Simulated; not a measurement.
`[CH3][Ta]([F])([F])=[S]`. Charge 0, multiplicity 1. Correlated methods include outer-core shells of Ta, which these sets cover unevenly. Ta takes the def2 core potential.

Z-matrix (Å, degrees):
```
C
Ta 1 2.128
H 1 1.094 2 110.9
H 1 1.097 2 109.4 3 120.1
H 1 1.094 2 110.9 3 -119.7
F 2 1.863 1 106.7 3 177.4
F 2 1.863 1 106.7 3 -57.7
S 2 2.151 1 104.0 3 59.9
```

(1) Give the diagnostics of a CCSD(T)/def2-TZVPP run (frozen core). (An estimate is asked.)

Results:

(1) The calculation gave: T1 = 0.0202, largest single amplitude 0.053, largest double 0.047, (T) share of the correlation energy 4.5 %, 12 CCSD cycles. The RHF solution is stable towards an unrestricted one. T1 lies over the customary mark of 0.02 for closed shells; compounds of d metals often pass it without a breakdown.
